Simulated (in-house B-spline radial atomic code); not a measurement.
**Removing one electron from Bk LXII (Bk61+)**

Closed shell [Ar] 3d10 4s2 4p6. Computed with an all-electron radial atomic-structure program (B-spline basis): Koopmans values of Dirac-Hartree-Fock plus a diagonal self-energy, in second order or with its direct term screened (direct RPA, with the hole-particle interaction, or full time-dependent Hartree-Fock), linearised in energy; no-pair Dirac-Coulomb Hamiltonian, finite nucleus. Shifts add to the Koopmans value (the ΔSCF shift is orbital relaxation alone); the final value takes TDHF screening with Breit and QED.

Command:
```bash
python run_mb.py task.json out
```
Settings (nuclear radius in fm, box in bohr, cutoff in hartree):
```
basis_form          2
Z                   97
core_configuration  [Ar] 3d10 4s2 4p6
rms_radius          5.81532
mass_number         247
speed_of_light      137.036
box_radius          2.213
lmax                7
intervals           55
virtual_cutoff      37636.0
```

Time taken, with all properties: 26 s on 1 thread of Arm Neoverse V2, with other jobs on the host.

Energies in eV:

| subshell | Koopmans | ΔSCF shift | second order | direct RPA | hole-particle | TDHF | Breit + QED | final |
| --- | --- | --- | --- | --- | --- | --- | --- | --- |
| 4p3/2 | 4208.39 | -0.691 | ? | ? | ? | ? | ? | ? |

What does the self-energy do to 4p3/2?

It shifts the removal energy by 1.935 eV in second order, 1.568 with direct RPA, 1.685 with the hole-particle term and 1.751 with TDHF screening (quasi-particle weight 0.996); Breit and QED add -5.160 eV. The final value is 4204.98 eV, against 4202 ± 12 eV (NIST, tabulated theory).
